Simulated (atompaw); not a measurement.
## Logarithmic derivatives: Cm (Z = 96), PAW (atompaw)

atompaw 4.2.0.5 input, output lines left out:

```
Cm 96
LDA-PW scalarrelativistic loggrid 2001 logderivrange -6 5 276
7 7 6 5 0 0
7 1 0
6 2 1.5
5 3 6.5
0 0 0
c
c
c
c
c
v
v
c
c
c
c
v
v
c
c
c
v
c
v
3
3.00 2.90 2.75 2.65
n
n
y
0.7
n
y
-0.35
n
custom polynom gramschmidtortho besselshape
4 0 troulliermartins
2.00
1.95
2.10
3.00
3.00
3.00
1.55
1.55
```

The phase is arctan(r·u′/u) with u = r·R(r), unwrapped; energies in Ry, scanned from -6 to 5 Ry. A pole is an energy at which the radial function vanishes at the test radius. The pseudo phase is shifted by a multiple of π to meet the all-electron one at the reference energy, and phase errors are pseudo minus all-electron; the curves can meet again beyond the range given. Levels narrower than the energy grid can be missing from the lists of poles.

Task: For each channel, where are the poles, and over which energies does the pseudopotential scatter like the atom?

Result:

```tsv
channel	radius (bohr)	reference energy (Ry)	poles, all-electron	poles, pseudo	unbroken range about the reference energy with phases within 0.05 rad	phase error 1 Ry above the reference energy (rad)
s	3.02	-0.36	-4.23, 1.91	-4.23, 1.89	below 3.9	-0.000
p	3.02	-0.09	-1.86, 3.72	-1.86, 3.06	below 1.0	-0.039
d	3.02	-0.19	0.65	0.65	the whole range	+0.000
f	3.02	-0.65	-0.60, 3.61	-0.60, 3.67	the whole range	+0.000
```

Phases in the f channel:

```json
{"E (Ry)": "-6.00", "all-electron": "1.441", "pseudo": "1.441"}
{"E (Ry)": "-5.76", "all-electron": "1.438", "pseudo": "1.438"}
{"E (Ry)": "-5.52", "all-electron": "1.436", "pseudo": "1.436"}
{"E (Ry)": "-5.28", "all-electron": "1.433", "pseudo": "1.433"}
{"E (Ry)": "-5.04", "all-electron": "1.430", "pseudo": "1.430"}
{"E (Ry)": "-4.80", "all-electron": "1.427", "pseudo": "1.427"}
{"E (Ry)": "-4.56", "all-electron": "1.423", "pseudo": "1.423"}
{"E (Ry)": "-4.32", "all-electron": "1.419", "pseudo": "1.420"}
{"E (Ry)": "-4.08", "all-electron": "1.416", "pseudo": "1.416"}
{"E (Ry)": "-3.84", "all-electron": "1.411", "pseudo": "1.411"}
{"E (Ry)": "-3.60", "all-electron": "1.407", "pseudo": "1.407"}
{"E (Ry)": "-3.36", "all-electron": "1.401", "pseudo": "1.402"}
{"E (Ry)": "-3.12", "all-electron": "1.396", "pseudo": "1.396"}
{"E (Ry)": "-2.88", "all-electron": "1.390", "pseudo": "1.390"}
{"E (Ry)": "-2.64", "all-electron": "1.383", "pseudo": "1.383"}
{"E (Ry)": "-2.40", "all-electron": "1.375", "pseudo": "1.375"}
{"E (Ry)": "-2.16", "all-electron": "1.365", "pseudo": "1.365"}
{"E (Ry)": "-1.92", "all-electron": "1.354", "pseudo": "1.354"}
{"E (Ry)": "-1.68", "all-electron": "1.341", "pseudo": "1.341"}
{"E (Ry)": "-1.44", "all-electron": "1.324", "pseudo": "1.324"}
{"E (Ry)": "-1.20", "all-electron": "1.298", "pseudo": "1.298"}
{"E (Ry)": "-0.96", "all-electron": "1.247", "pseudo": "1.247"}
{"E (Ry)": "-0.72", "all-electron": "0.787", "pseudo": "0.787"}
{"E (Ry)": "-0.48", "all-electron": "-1.740", "pseudo": "-1.740"}
{"E (Ry)": "-0.24", "all-electron": "-1.826", "pseudo": "-1.826"}
{"E (Ry)": "0.00", "all-electron": "-1.876", "pseudo": "-1.876"}
{"E (Ry)": "0.24", "all-electron": "-1.928", "pseudo": "-1.928"}
{"E (Ry)": "0.48", "all-electron": "-1.994", "pseudo": "-1.994"}
{"E (Ry)": "0.72", "all-electron": "-2.090", "pseudo": "-2.090"}
{"E (Ry)": "0.96", "all-electron": "-2.244", "pseudo": "-2.243"}
{"E (Ry)": "1.20", "all-electron": "-2.526", "pseudo": "-2.523"}
{"E (Ry)": "1.44", "all-electron": "-3.052", "pseudo": "-3.043"}
{"E (Ry)": "1.68", "all-electron": "-3.701", "pseudo": "-3.690"}
{"E (Ry)": "1.92", "all-electron": "-4.120", "pseudo": "-4.111"}
{"E (Ry)": "2.16", "all-electron": "-4.340", "pseudo": "-4.333"}
{"E (Ry)": "2.40", "all-electron": "-4.466", "pseudo": "-4.460"}
{"E (Ry)": "2.64", "all-electron": "-4.547", "pseudo": "-4.541"}
{"E (Ry)": "2.88", "all-electron": "-4.604", "pseudo": "-4.598"}
{"E (Ry)": "3.12", "all-electron": "-4.647", "pseudo": "-4.641"}
{"E (Ry)": "3.36", "all-electron": "-4.681", "pseudo": "-4.676"}
{"E (Ry)": "3.60", "all-electron": "-4.711", "pseudo": "-4.705"}
{"E (Ry)": "3.84", "all-electron": "-4.738", "pseudo": "-4.731"}
{"E (Ry)": "4.08", "all-electron": "-4.764", "pseudo": "-4.755"}
{"E (Ry)": "4.32", "all-electron": "-4.789", "pseudo": "-4.778"}
{"E (Ry)": "4.56", "all-electron": "-4.816", "pseudo": "-4.802"}
{"E (Ry)": "4.80", "all-electron": "-4.846", "pseudo": "-4.827"}
```

Cost: the atompaw run behind this needed 12 s (wall time) on one thread (processor not recorded).
